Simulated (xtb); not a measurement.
xtb was given this input:
```
$ xtb mol.xyz --gfn 2 --uhf 1 --opt vtight --json

# file mol.xyz
6

C      0.03798774     0.14635617     0.24711209
C     -0.00125035     0.14852830     1.50122094
C     -0.07474719     0.17936391    -1.14102781
H      0.03403095     0.15021337     2.56305982
H      0.88462436    -0.41026723    -1.55202094
H     -0.91438470    -0.30103081    -1.57046731
```

What does this run give for the total energy at the end of the optimisation, dipole moment?


The total energy at the end of the optimisation is -7.8031 Eh and the dipole moment is 0.15 D.
